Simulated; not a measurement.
Consider the cleavage of the Si–Al bond: `C[SiH2][AlH][S][AlH2]` + `OC(F)(F)F` → `C[SiH2]OC(F)(F)F` + `[AlH2][S][AlH2]`.

Gas-phase electronic energies from the program, PBE0-D4/def2-TZVP geometries. CCSD(T)/CBS is the MP2 limit (def2-TZVPP, def2-QZVPP) plus CCSD(T) − MP2 in def2-TZVPP, frozen cores. Functionals use def2-TZVPP. One conformer a species, not always the lowest.

`C[SiH2][AlH][S][AlH2]`:

Cartesian coordinates in Å:
```
C -0.105 -0.238 -2.068
Si -1.158 0.343 -0.619
Al 0.042 1.699 1.046
S 1.089 0.835 2.772
Al 1.218 -1.248 2.158
H 0.333 0.611 -2.596
H 0.703 -0.886 -1.724
H -0.717 -0.800 -2.777
H -1.796 -0.831 0.048
H -2.279 1.179 -1.149
H 0.072 3.286 1.020
H 0.864 -1.654 0.669
H 1.734 -2.297 3.220
```

`OC(F)(F)F`:

```xyz
6

O    -0.391    1.002    0.183
C    -0.049   -0.248   -0.163
F     1.186   -0.312   -0.678
F    -0.905   -0.681   -1.069
F    -0.070   -1.088    0.881
H     0.230    1.326    0.845
```

`C[SiH2]OC(F)(F)F`:

```xyz
12

C     0.442    0.552    1.694
Si    1.017   -0.191    0.098
O     0.031    0.311   -1.175
C    -1.132   -0.210   -1.535
F    -1.808    0.651   -2.287
F    -1.905   -0.519   -0.475
F    -0.984   -1.337   -2.242
H     0.416    1.642    1.629
H     1.126    0.275    2.501
H    -0.556    0.194    1.954
H     1.000   -1.673    0.139
H     2.353    0.306   -0.300
```

`[AlH2][S][AlH2]`:

```xyz
7

Al   -0.704   -1.428    0.569
S    -0.469    0.648    1.203
Al    0.664    1.483   -0.466
H    -0.100   -1.919   -0.807
H    -1.499   -2.373    1.555
H     1.030    3.017   -0.363
H     1.077    0.572   -1.690
```

```tsv
level	ΔE (kcal/mol)
PBE-QIDH	-20.5
HF/def2-TZVPP	-28.3
```

**Question.** What does CCSD(T)/CBS give? (Best estimate.)

**Answer.** The program gave: -21.9 kcal/mol. The listed levels differ from it by 1.4, -6.4 kcal/mol.

Largest T1 diagnostic among the species: 0.012.

From BLYP to BHLYP (50 % exact exchange), in def2-TZVPP and without D4, ΔE moves by −3.2 kcal/mol. At CCSD(T), def2-SVP lies +2.1 kcal/mol from the extrapolated value and def2-TZVPP +0.5 kcal/mol. In def2-TZVPP, CCSD(T) changes the Hartree–Fock value by +6.9 kcal/mol (the triples alone add +1.0 kcal/mol) and MP2 changes it by +5.1 kcal/mol.

CCSD(T)/CBS has its own doubt, a few kJ/mol and more with outer-core shells, so smaller differences from it don't rank the levels.

Wall times of runs on species here (6 to 13 atoms): PBE0-D4/def2-TZVPP single point (4 runs), 1.6 to 9.5 s each on 2 to 4 threads, plus one NVIDIA H100 GPU for one of the runs; MP2/def2-QZVPP single point (4 runs), 8 to 39 s each on 2 to 4 threads, plus one NVIDIA H100 GPU for one of the runs; CCSD(T)/def2-TZVPP single point (4 runs), 17 s to 13 min each on 2 to 4 threads, plus one NVIDIA H100 GPU for one of the runs; PBE0-D4/def2-TZVP vibrational analysis (3 runs), 60 s to 4.6 min each on 2 to 4 threads. They ran on Arm Neoverse V1 or Arm Neoverse V2 (where recorded). Some hosts and some GPUs were shared with other jobs. The program was a development build.
